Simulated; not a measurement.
The input (input.yaml):

```yaml
crystal:
  periodic: [false, false, false]
  atoms:
    - { symbol: Zr, position_ang: [0.0, 0.0, 0.0] }
    - { symbol: "N", position_ang: [0.0, 0.0, 2.56] }
    - { symbol: H, position_ang: [-0.877, -0.2713, 3.09] }
    - { symbol: H, position_ang: [0.877, 0.2713, 3.09] }
    - { symbol: O, position_ang: [1.952, 0.0, -0.6893] }
    - { symbol: H, position_ang: [2.2684, -0.9521, -0.806] }
    - { symbol: Cl, position_ang: [-1.1869, 2.0563, -0.8392] }
    - { symbol: Cl, position_ang: [-1.1869, -2.0563, -0.8392] }
    - { symbol: O, position_ang: [0.8885, 2.0662, 0.7473] }
    - { symbol: Si, position_ang: [2.2104, 2.2329, 1.7706] }
    - { symbol: H, position_ang: [2.8408, 0.931, 1.9685] }
    - { symbol: H, position_ang: [3.1742, 3.1541, 1.1755] }
    - { symbol: H, position_ang: [1.7667, 2.7588, 3.0583] }
    - { symbol: H, position_ang: [0.5575, 1.2964, 1.9994] }
basis:
  gaussian: { orbitals: def2-SVP }
hamiltonian:
  xc: hf
relax:
  f_tol: 0.15
  max_steps: 25
  restrain:
    - { distance: [0, 8], at: 2.07, k: 30.0 }
    - { distance: [13, 1], at: 1.06, k: 30.0 }
    - { distance: [0, 1], at: 3.41, k: 30.0 }
    - { distance: [13, 8], at: 2.21, k: 30.0 }
```

Launched with:

```bash
$ dft run input.yaml --threads 4 --pin off --max-ram 5120MiB --backend cpu --events-out ev --progress --plain --runs-dir out
```

Hardware: 4 threads of Arm Neoverse V1, on a shared host.

Roughly how long does this run take, and how much memory?

70 s, with a peak of 0.52 GiB, for 23 ionic steps.
